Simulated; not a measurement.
Results of a calculation; reference values are marked as such.
Db III, configuration [Rn] 5f14 6d2 7s1 (the NIST ground configuration).

Code: a radial shooting solver on a logarithmic mesh with Libxc functionals. Model: Dirac Kohn-Sham, PBEsol, spin-unpolarised, spherical densities, point nucleus; open shells are shared between the two j in proportion to 2j + 1.

Energy parts (Ry):
total: -79565.8623
kinetic: 107768.1934
electron-nucleus: -214947.1798
Hartree: 28830.5834
exchange-correlation: -1217.4593

Orbitals (lengths in bohr, moments of r in powers of bohr):
| orbital | occ. | eigenvalue (Ry) | <r> | <r^2> |
|---|---|---|---|---|
| 1s1/2 | 2 | -11890.77 | 0.01100 | 0.0001743 |
| 2s1/2 | 2 | -2343.824 | 0.04530 | 0.002511 |
| 2p1/2 | 2 | -2266.986 | 0.03590 | 0.001672 |
| 2p3/2 | 4 | -1709.161 | 0.04810 | 0.002826 |
| 3s1/2 | 2 | -616.4773 | 0.1192 | 0.01644 |
| 3p1/2 | 2 | -582.0716 | 0.1111 | 0.01456 |
| 3p3/2 | 4 | -449.1458 | 0.1329 | 0.02057 |
| 3d3/2 | 4 | -398.6410 | 0.1136 | 0.01517 |
| 3d5/2 | 6 | -374.2597 | 0.1198 | 0.01672 |
| 4s1/2 | 2 | -169.9015 | 0.2564 | 0.07446 |
| 4p1/2 | 2 | -153.9331 | 0.2531 | 0.07314 |
| 4p3/2 | 4 | -117.0585 | 0.2938 | 0.09810 |
| 4d3/2 | 4 | -93.00349 | 0.2862 | 0.09437 |
| 4d5/2 | 6 | -86.69388 | 0.2975 | 0.1017 |
| 4f5/2 | 6 | -55.00250 | 0.2782 | 0.08964 |
| 4f7/2 | 8 | -53.20049 | 0.2835 | 0.09295 |
| 5s1/2 | 2 | -41.70607 | 0.5149 | 0.2968 |
| 5p1/2 | 2 | -34.95560 | 0.5281 | 0.3136 |
| 5p3/2 | 4 | -24.96667 | 0.6120 | 0.4207 |
| 5d3/2 | 4 | -15.38097 | 0.6599 | 0.4945 |
| 5d5/2 | 6 | -13.93191 | 0.6874 | 0.5364 |
| 6s1/2 | 2 | -7.44583 | 1.110 | 1.375 |
| 6p1/2 | 2 | -5.31560 | 1.217 | 1.663 |
| 6p3/2 | 4 | -3.62757 | 1.477 | 2.452 |
| 5f5/2 | 6 | -3.11450 | 0.8871 | 0.9382 |
| 5f7/2 | 8 | -2.86914 | 0.9133 | 0.9970 |
| 7s1/2 | 1 | -1.52506 | 2.750 | 8.427 |
| 6d3/2 | 0.8 | -1.44086 | 2.090 | 5.032 |
| 6d5/2 | 1.2 | -1.33027 | 2.216 | 5.658 |

The highest occupied level is 6d5/2 at -18.099 eV. The density falls to 0.001 e/bohr^3 at r = 4.10 bohr. For comparison, the ionisation energy in NIST's Atomic Spectra Database is 23 eV (theoretical). In exact Kohn-Sham theory the highest level is minus the ionisation energy, but local and semilocal functionals leave it too shallow, through self-interaction and a potential that decays too fast; potentials with the right tail come closer.

Beside tabulated values, note that spin-unpolarised runs miss the spin-polarisation part of the exchange energy of open shells.

The calculation behind this took 0.26 s (wall time) on one thread (processor not recorded).
